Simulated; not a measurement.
Reactions of `F[SiH]([SiH3])Cl`.

Isolated molecules relaxed with PBE0-D4/def2-TZVP; ΔE leaves out vibrations. CBS: MP2 limit from def2 TZ/QZ plus the TZ coupled-cluster correction, frozen cores. This one scheme is used for every species, atoms too. DFT in def2-TZVPP. B3LYP here is the variant with VWN-RPA as its local correlation; programs differ in this. No spin–orbit coupling; open shells (•) take unrestricted orbitals. Spin–orbit coupling would lower the free atoms: a little for Cl, F, Si. Elements past krypton have def2 core potentials. Bonds to In are less sure, by a few kJ/mol each and by 10 to 20 or more in all where they break to atoms, as the def2 sets lack core-valence functions. Each species was taken in one conformer, which may not be the lowest.

| reaction | B3LYP-D4 (eV) | B2PLYP (eV) | ωB97X-V (eV) | PBE0-D4 (eV) |
| --- | --- | --- | --- | --- |
| `F[SiH]([SiH3])Cl` + NH₃ → `N[SiH](F)Cl` + SiH₄ | -0.82 | -0.89 | -0.84 | -0.72 |
| `F[SiH]([SiH3])Cl` + `[AlH2][NH][SiH3]` → `[AlH2][N]([SiH3])[SiH3]` + `F[SiH2]Cl` | -0.55 | -0.59 | -0.56 | -0.47 |
| `F[SiH]([SiH3])Cl` + `CNC` → `CN(C)[SiH]([SiH3])Cl` + H–F | 0.71 | 0.81 | 0.75 | 0.65 |
| `F[SiH]([SiH3])Cl` + CH₃NH₂ → `CN[SiH]([SiH3])Cl` + H–F | 0.72 | 0.80 | 0.75 | 0.66 |
| `F[SiH]([SiH3])Cl` + H–F → `F[SiH](F)[SiH3]` + HCl | -0.45 | -0.49 | -0.45 | -0.35 |
| `F[SiH]([SiH3])Cl` → Cl• + F• + 4 H• + 2 Si• | 26.19 | 25.94 | 26.60 | 26.01 |
| `F[SiH]([SiH3])Cl` → `F[SiH2]Cl` + `[SiH2]` | 2.38 | 2.32 | 2.52 | 2.61 |
| `F[SiH]([SiH3])Cl` + `N=C(O)F` → `O[SiH2][SiH](F)Cl` + `N=CF` | -0.91 | -0.93 | -0.84 | -0.78 |
| `F[SiH]([SiH3])Cl` → H• + `F[Si]([SiH3])Cl`• | 3.99 | 4.01 | 4.10 | 3.88 |
| `F[SiH]([SiH3])Cl` + `[OH][In]([Cl])[Cl]` → `[SiH3][O][In]([Cl])[Cl]` + `F[SiH2]Cl` | -1.02 | -1.11 | -1.04 | -0.87 |

Question: Give the CCSD(T)/CBS values in the same order. (Estimate.)

Answer: Computed: -0.84, -0.62, 0.67, 0.68, -0.41, 26.48, 2.38, -0.99, 4.15, -1.10 eV.

Largest T1 diagnostic: 0.015, for `F[Si]([SiH3])Cl`•.

Wall times of runs on species here (2 to 16 atoms): PBE0-D4/def2-TZVPP single point (21 runs), 0.15 to 10 s each; B3LYP-D4/def2-TZVPP single point (21 runs), 0.25 to 15 s each; wB97X-V/def2-TZVPP single point (21 runs), 0.4 to 16 s each; PBE0-D4/def2-TZVP relaxation (21 runs), 0.65 s to 1.7 min each; CCSD(T)/def2-TZVPP single point (21 runs), 0.25 s to 15 min each; PBE0-D4/def2-TZVP vibrational analysis (20 runs), 0.9 s to 9.1 min each. They ran on 2 to 8 threads of various AMD EPYC, Arm Neoverse and Intel Xeon processors (where recorded). Some hosts were shared, so the times are rough. The program was a development build.
